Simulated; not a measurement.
Neutral copper, configuration [Ar] 3d10 4s1. Calculated with a radial shooting solver on a logarithmic mesh with Libxc functionals: non-relativistic Kohn-Sham, LDA (Slater exchange, Perdew-Zunger correlation), spin-unpolarised, spherical densities, point nucleus.

Unscreened Slater integrals over Kohn-Sham orbitals (eV). Empty in this configuration: 4p.

integral     value
F0(4s,4s)   8.3655
F0(4s,3d)   10.792
G2(4s,3d)   1.2932
F0(4s,3p)   11.085
G1(4s,3p)  0.48351
F0(4s,3s)   11.111
G0(4s,3s)  0.34806
F0(4s,4p)   6.1942
G1(4s,4p)   3.3820
F0(3d,3d)   25.240
F2(3d,3d)   11.117
F4(3d,3d)   6.8204
F0(3d,3p)   28.427
F2(3d,3p)   12.977
G1(3d,3p)   16.015
G3(3d,3p)   9.6185
F0(3d,3s)   28.905
G2(3d,3s)   11.998
F0(3d,4p)   6.9895
F2(3d,4p)   1.0254
G1(3d,4p)  0.51178
G3(3d,4p)  0.36052
F0(3p,3p)   32.633
F2(3p,3p)   16.225
F0(3p,3s)   33.235
G1(3p,3s)   21.930
F0(3p,4p)   7.0745
F2(3p,4p)  0.66226
G0(3p,4p)  0.12931
G2(3p,4p)  0.14202
F0(3s,3s)   33.891
F0(3s,4p)   7.0816
G1(3s,4p)  0.14245
F0(4p,4p)   5.1028
F2(4p,4p)   2.4568

Cost: the calculation behind this needed 0.09 s of wall time on one thread (processor not recorded).
